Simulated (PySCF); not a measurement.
Ni(PH3)(CO)3, C₃H₃NiO₃P (singlet state).
Geometry (PBE0-D3(BJ)/def2-SVP, Å), atoms numbered from 1 in this order:
```xyz
11
C3H3NiO3P angstrom
Ni    -0.0107   -0.0057   -0.6112
P      0.0207   -0.0127    1.5898
H      0.6467    1.0433    2.3078
H      0.6430   -1.0723    2.3061
H     -1.1880   -0.0103    2.3391
C      1.6963   -0.0154   -1.1461
O      2.7802   -0.0233   -1.5048
C     -0.8494    1.4885   -1.1296
O     -1.3712    2.4394   -1.4859
C     -0.8682   -1.4874   -1.1356
O     -1.4013   -2.4296   -1.4988
```

The closed-shell ground state was solved at several levels (PySCF, density fitting, gas phase, non-relativistic).

| level | basis functions | HOMO (eV) | LUMO (eV) | gap (eV) | dipole (D) |
| --- | --- | --- | --- | --- | --- |
| PBE0/pcSseg-1 (pcSseg-2 on Ni) | 214 | -7.02 | -0.98 | 6.04 | 3.21 |
| PBE/pcSseg-1 (pcSseg-2 on Ni) | 214 | -5.88 | -1.96 | 3.92 | 3.22 |
| wB97X-D/def2-SVPD | 211 | -8.84 | 0.63 | 9.47 | 3.00 |

(1) Estimate the row for B3LYP/pcSseg-1 (pcSseg-2 on Ni), a basis of 214 functions; the other rows only guide the guess.

(2) Over all these levels, which gives the widest orbital gap and which the narrowest?

(3) In the pcSseg-1 (pcSseg-2 on Ni) basis, how does the gap go with the fixed share of exact exchange?

(4) How far do the dipole and the HOMO energy spread over the levels?

Results:

(1) HOMO -6.78 eV, LUMO -1.23 eV, gap 5.55 eV, dipole 3.16 D.

(2) wB97X-D/def2-SVPD (range-separated hybrid) has the widest, 9.47 eV, and PBE/pcSseg-1 (pcSseg-2 on Ni) (GGA) the narrowest, 3.92 eV. Functional and basis both differ between the two, so the spread mixes both effects.

(3) PBE (0 %) 3.92 eV; B3LYP (20 %) 5.55 eV; PBE0 (25 %) 6.04 eV. Each rise in the share widens the gap here.

(4) The dipole runs from 3.00 to 3.22 D (mean 3.15 D) and the HOMO from -8.84 to -5.88 eV.

Wall times with 11 atoms in the input: B3LYP/pcSseg-1 Ni:pcSseg-2 NMR shielding, 49 s; PBE0/pcSseg-1 Ni:pcSseg-2 NMR shielding, 62 s; TDDFT wB97X-D/def2-SVPD, 86 s; PBE/pcSseg-1 Ni:pcSseg-2 NMR shielding, 1.7 min. They ran on one thread of Arm Neoverse V2. Each time covers all that its run computed. The hosts were shared, so the times are rough.
